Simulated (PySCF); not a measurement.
**Simulated absorption spectrum**

Species: B(CNMe)F3, C₂H₃BF₃N.
SMILES: `C[N+]#[C-]->B(F)(F)F`

The calculation used PySCF 2.14.0, density-fitted response routines, TDDFT CAM-B3LYP/def2-SVPD, vertical, gas phase, core orbitals frozen in the response. Isolated species at its PBE0-D3(BJ)/def2-SVP geometry, gas phase.

Computed states:

```csv
state,E (eV),f
S1,7.91,0.0000
S2,8.19,0.0038
S3,8.19,0.0044
S4,8.34,0.023
S5,8.34,0.024
S6,8.65,0.0086
S7,8.65,0.0085
S8,9.36,0.0001
S9,9.39,0.0008
S10,9.39,0.0003
```

Broadening: Gaussians 0.25 eV wide at half height, area fixed by f = 4.319×10⁻⁹ ∫ε dν̃. The width is an assumption, not a result. The curve ends short of the highest state used, and states not computed would add to its high-energy end.

Q: Give the broadened spectrum and its maxima.

A: 
```csv
λ (nm),ε (L mol⁻¹ cm⁻¹)
141.0,748
141.6,1128
142.1,1446
142.7,1751
143.2,1891
143.7,1923
144.3,1873
144.8,1850
145.4,1983
145.9,2305
146.5,2964
147.0,3673
147.6,4542
148.1,5121
148.6,5445
149.2,5420
149.7,5071
150.3,4367
150.8,3660
151.4,2801
151.9,2153
152.5,1504
153.0,1078
153.6,694
154.1,463
154.6,299
155.2,167
155.7,99
156.3,49
156.8,26
157.4,12
157.9,6
158.5,2
159.0,1
159.5,0
160.1,0
160.6,0
161.2,0
161.7,0
162.3,0
162.8,0
163.4,0
163.9,0
164.5,0
```

Maxima: 149 nm (8.33 eV), ε about 5500, made up of S4 (46%) and S5 (47%); 144 nm (8.63 eV), ε about 1900, made up of S6 (47%) and S7 (47%) (hardly more than a shoulder) (ε in L mol⁻¹ cm⁻¹; maxima over ε = 5, shares over 10%).

Q: What would ε be at 8.33 eV, the highest of these maxima, with half the width (0.125 eV)?

A: About 10200 L mol⁻¹ cm⁻¹ against 5490, a factor of about 1.9; a lone state at its own centre would give exactly 2.

Q: Coming from long wavelengths, where does ε first pass 100 L mol⁻¹ cm⁻¹?

A: At about 156 nm (7.96 eV), 0.05 eV above S1.

A run of the TDDFT CAM-B3LYP/def2-SVPD calculation behind this (10 atoms in its input) took 30 s of wall time on one thread of Arm Neoverse V2, with a peak memory of 0.83 GiB. The host was shared with other jobs, which can slow a run.
